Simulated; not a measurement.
Computed with an electronic-structure code on PBE0-D4/def2-TZVP structures; ΔE is electronic, products minus reactants. CCSD(T)/CBS adds triple-zeta CCSD(T) − MP2 to the extrapolated MP2 energy (def2 sets, frozen cores). Functionals use def2-TZVPP. B3LYP here is the variant with VWN-RPA as its local correlation; programs differ in this. Elements past krypton have def2 core potentials. For I outer-core shells are correlated without core-valence functions, which leaves a few kJ/mol of doubt a bond. Each species was taken in one conformer, which may not be the lowest.

Consider the redistribution: `OB(Cl)O[SiH3]` + `F[CH2][AlH][I]` → `FCB(Cl)O[SiH3]` + `[OH][AlH][I]`.

`OB(Cl)O[SiH3]`:

```xyz
9

O     0.940   -1.015   -1.051
B     1.209   -0.252    0.037
Cl    2.865   -0.154    0.670
O     0.234    0.439    0.650
Si   -1.389    0.574    0.333
H     1.709   -1.464   -1.408
H    -1.935    1.493    1.356
H    -2.038   -0.755    0.438
H    -1.596    1.135   -1.025
```

`F[CH2][AlH][I]`:

Z-matrix (Å, degrees):
```
C
Al 1 1.978
F 1 1.390 2 113.3
H 1 1.099 2 110.6 3 -121.5
H 1 1.099 2 110.6 3 121.5
I 2 2.463 1 119.5 3 -0.4
H 2 1.580 1 120.8 3 179.6
```

`FCB(Cl)O[SiH3]`:

```xyz
11

F     1.322   -2.074   -0.975
C     0.399   -1.255   -1.597
B    -0.153   -0.128   -0.650
Cl   -1.350    0.984   -1.356
O     0.239    0.007    0.616
Si   -0.151    1.071    1.838
H     0.867   -0.808   -2.483
H    -0.428   -1.876   -1.965
H     0.650    0.655    3.009
H     0.203    2.450    1.426
H    -1.599    0.975    2.136
```

`[OH][AlH][I]`:

```xyz
5

O     0.211    1.090    0.746
Al   -0.422   -0.262   -0.036
I     1.014   -1.559   -1.576
H     1.109    1.398    0.634
H    -1.911   -0.667    0.232
```

```tsv
level	ΔE (kJ/mol)
B3LYP	-35.2
HF/def2-QZVPP	-36.0
MP2/def2-QZVPP	-44.4
SCS-MP2/def2-QZVPP	-43.1
```

Q: What does CCSD(T)/CBS give? (Best estimate.)

A: the program gave: -40.3 kJ/mol. The listed levels differ from it by 5.1, 4.3, -4.1, -2.8 kJ/mol.

Largest T1 diagnostic among the species: 0.012.

In def2-TZVPP, CCSD(T) changes the Hartree–Fock value by −3.9 kJ/mol (the triples alone add −0.3 kJ/mol) and MP2 changes it by −8.2 kJ/mol.

CCSD(T)/CBS has its own doubt, a few kJ/mol and more with outer-core shells, so smaller differences from it don't rank the levels.

Wall times of runs on species here (5 to 11 atoms): PBE0-D4/def2-TZVPP single point (4 runs), 1.6 to 3.2 s each; MP2/def2-QZVPP single point (4 runs), 6 to 22 s each; PBE0-D4/def2-TZVP relaxation (4 runs), 11 to 33 s each; CCSD(T)/def2-TZVPP single point (4 runs), 17 s to 3.9 min each; PBE0-D4/def2-TZVP vibrational analysis (3 runs), 38 s to 1.8 min each. They ran on 2 to 4 threads of Arm Neoverse V2 or Intel Xeon Platinum 8375C. The hosts were shared with other jobs. The program was a development build.
